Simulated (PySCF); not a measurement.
# Two probes of the same atoms: core binding energy and nuclear shielding

C7H13FO.
Bonds: C1–C2, C2–C3, C2–C4, C2–C5, C5–C6, C6–C7, C7–O8 (double), C7–F9. Hydrogens: H10, H11, H12 on C1; H13, H14, H15 on C3; H16, H17, H18 on C4; H19, H20 on C5; H21, H22 on C6.

Binding energies: delta-SCF UKS SCAN, pcX-2 on the ionised atom, pcseg-1 elsewhere, spin-free X2C in PySCF. Shieldings: GIAO KT2/pcSseg-1, non-relativistic, same geometry.

| atom | isotropic shielding (ppm) |
| --- | --- |
| C1 | 154.8 |
| C2 | 149.8 |
| C5 | 144.7 |
| C6 | 154.6 |
| C7 | 19.8 |

What are the C 1s binding energies of these atoms?

```tsv
atom	environment	C 1s (eV)	isotropic shielding (ppm)
C1	methyl carbon	290.53	154.8
C5	chain CH2 carbon	290.73	144.7
C2	quaternary sp3 carbon	290.76	149.8
C6	sp3 carbon next to a carbonyl	291.58	154.6
C7	acyl halide carbon	295.71	19.8
```

Among the listed atoms, is the one with the highest binding energy also the least shielded?

Yes: C7 has both (295.71 eV, 19.8 ppm).

By binding energy: C1 < C5 ≈ C2 < C6 < C7. By shielding: C7 < C5 < C2 < C6 ≈ C1.

Of atoms equivalent by bonding only the ionised one is listed; its partners' own values can differ in this conformer. Geometry: PBE0-D3(BJ)/def2-SVP, one conformer, isolated molecule.

Conformer computed: `[CH3:1][C:2]([CH3:3])([CH3:4])[CH2:5][CH2:6][C:7](=[O:8])[F:9]`: C1–C2–C5–C6 68°, C2–C5–C6–C7 87°, C5–C6–C7–O8 19°.

Of two timed runs behind this (inputs of 22 atoms), the shorter took 49 s of wall time and the longer 2.3 min, on one thread of Arm Neoverse V2. Of these: KT2/pcSseg-1 NMR shielding, 49 s. The hosts were shared with other jobs.
